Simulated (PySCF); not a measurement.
## C₆ coefficients of unlike pairs at PBE

Calculated with PySCF 2.14 from the dipole response of each species, C₆(A,B) = (3/π) ∫ α_A(iu) α_B(iu) du, in atomic units, from isotropic polarisabilities. For ions this is the dispersion term alone; charge-induced terms of lower order in 1/R come first.

```csv
species,configuration,basis,relativity,α (bohr³),C₆ (like pair)
Tc⁺,[Kr] 4d5 5s1 (7S),def2-TZVPPD with the def2 core potential (28 electrons) (6s4p3d2f1g),core potential,31.98,222.9
O⁺,[He] 2s2 2p3 (4S),aug-cc-pwCVTZ (7s6p4d2f),none,2.693,5.339
At³⁺,[Xe] 4f14 5d10 6s2 6p2 (3P),def2-QZVPPD with the def2 core potential (60 electrons) (8s7p5d4f1g),core potential,11.25,77.95
Sb⁺,[Kr] 4d10 5s2 5p2 (3P),def2-QZVPPD with the def2 core potential (28 electrons) (8s6p5d4f1g),core potential,25.42,209.9
```

(1) Estimate C₆ for Sb⁺ with O⁺.

No spin-orbit coupling is included, so At³⁺, close to jj coupling, stand for model states.

The other pairs:

```json
{"pair": "Sb⁺, At³⁺", "C₆": "122.8"}
{"pair": "At³⁺, O⁺", "C₆": "20.34"}
{"pair": "At³⁺, Tc⁺", "C₆": "122.4"}
{"pair": "Sb⁺, Tc⁺", "C₆": "214.1"}
{"pair": "O⁺, Tc⁺", "C₆": "31.18"}
```

Results:

(1) The integral gives 31.42. The combination rule 2 C_A C_B / (C_A α_B/α_A + C_B α_A/α_B) gives 30.86 and the geometric mean 33.48.
